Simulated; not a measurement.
Species: Bk6+. Configuration: [Rn] 5f(5/2: 4, 7/2: 0) 7p(1/2: 1, 3/2: 0) (not the ground configuration).

Method: Dirac Kohn-Sham, PBE, spin-unpolarised, spherical densities, finite nucleus; Fermi nuclear charge, rms radius 5.82 fm (estimated from 0.836 A^(1/3) + 0.57 fm); computed with a radial shooting solver on a logarithmic mesh with Libxc functionals.

Energy parts (Ry):
part                        energy
total                  -64380.1117
kinetic                 81187.8125
electron-nucleus      -167716.7311
Hartree                 23198.4456
exchange-correlation    -1049.6387

Orbitals (lengths in bohr, moments of r in powers of bohr; r(max) is where P^2 peaks):
[
 {"orbital": "1s1/2", "occ.": "2", "eigenvalue (Ry)": "-9686.630", "r(max)": "0.007362", "<r>": "0.01261"},
 {"orbital": "2s1/2", "occ.": "2", "eigenvalue (Ry)": "-1852.192", "r(max)": "0.04472", "<r>": "0.05203"},
 {"orbital": "2p1/2", "occ.": "2", "eigenvalue (Ry)": "-1791.921", "r(max)": "0.03138", "<r>": "0.04177"},
 {"orbital": "2p3/2", "occ.": "4", "eigenvalue (Ry)": "-1424.749", "r(max)": "0.04098", "<r>": "0.05270"},
 {"orbital": "3s1/2", "occ.": "2", "eigenvalue (Ry)": "-480.7527", "r(max)": "0.1266", "<r>": "0.1358"},
 {"orbital": "3p1/2", "occ.": "2", "eigenvalue (Ry)": "-452.7097", "r(max)": "0.1167", "<r>": "0.1271"},
 {"orbital": "3p3/2", "occ.": "4", "eigenvalue (Ry)": "-366.9395", "r(max)": "0.1356", "<r>": "0.1467"},
 {"orbital": "3d3/2", "occ.": "4", "eigenvalue (Ry)": "-322.4535", "r(max)": "0.1039", "<r>": "0.1261"},
 {"orbital": "3d5/2", "occ.": "6", "eigenvalue (Ry)": "-305.6013", "r(max)": "0.1088", "<r>": "0.1317"},
 {"orbital": "4s1/2", "occ.": "2", "eigenvalue (Ry)": "-131.4199", "r(max)": "0.2809", "<r>": "0.2936"},
 {"orbital": "4p1/2", "occ.": "2", "eigenvalue (Ry)": "-118.4652", "r(max)": "0.2762", "<r>": "0.2909"},
 {"orbital": "4p3/2", "occ.": "4", "eigenvalue (Ry)": "-95.49558", "r(max)": "0.3123", "<r>": "0.3287"},
 {"orbital": "4d3/2", "occ.": "4", "eigenvalue (Ry)": "-74.89952", "r(max)": "0.2992", "<r>": "0.3233"},
 {"orbital": "4d5/2", "occ.": "6", "eigenvalue (Ry)": "-70.75517", "r(max)": "0.3093", "<r>": "0.3343"},
 {"orbital": "4f5/2", "occ.": "6", "eigenvalue (Ry)": "-43.64420", "r(max)": "0.2597", "<r>": "0.3187"},
 {"orbital": "4f7/2", "occ.": "8", "eigenvalue (Ry)": "-42.51550", "r(max)": "0.2641", "<r>": "0.3240"},
 {"orbital": "5s1/2", "occ.": "2", "eigenvalue (Ry)": "-35.19667", "r(max)": "0.5750", "<r>": "0.6003"},
 {"orbital": "5p1/2", "occ.": "2", "eigenvalue (Ry)": "-29.92854", "r(max)": "0.5879", "<r>": "0.6194"},
 {"orbital": "5p3/2", "occ.": "4", "eigenvalue (Ry)": "-24.08555", "r(max)": "0.6598", "<r>": "0.6969"},
 {"orbital": "5d3/2", "occ.": "4", "eigenvalue (Ry)": "-16.28718", "r(max)": "0.7011", "<r>": "0.7615"},
 {"orbital": "5d5/2", "occ.": "6", "eigenvalue (Ry)": "-15.39485", "r(max)": "0.7234", "<r>": "0.7868"},
 {"orbital": "6s1/2", "occ.": "2", "eigenvalue (Ry)": "-10.04797", "r(max)": "1.175", "<r>": "1.245"},
 {"orbital": "6p1/2", "occ.": "2", "eigenvalue (Ry)": "-8.30209", "r(max)": "1.253", "<r>": "1.343"},
 {"orbital": "6p3/2", "occ.": "4", "eigenvalue (Ry)": "-7.06245", "r(max)": "1.413", "<r>": "1.513"},
 {"orbital": "5f5/2", "occ.": "4", "eigenvalue (Ry)": "-6.73693", "r(max)": "0.8485", "<r>": "1.009"},
 {"orbital": "5f7/2", "occ.": "0", "eigenvalue (Ry)": "-6.58974", "r(max)": "0.8624", "<r>": "1.026"},
 {"orbital": "7p1/2", "occ.": "1", "eigenvalue (Ry)": "-3.56897", "r(max)": "2.616", "<r>": "2.707"},
 {"orbital": "7p3/2", "occ.": "0", "eigenvalue (Ry)": "-3.23272", "r(max)": "2.894", "<r>": "2.967"}
]

The highest occupied level is 7p1/2 at -48.558 eV. The configuration is held as typed, so some empty levels lie below it. The density falls to 0.001 e/bohr^3 at r = 3.80 bohr. The electron density at the nucleus is 9.454e+06 e/bohr^3.

Cost: the run behind this took 0.2 s of wall time on one thread (processor not recorded).
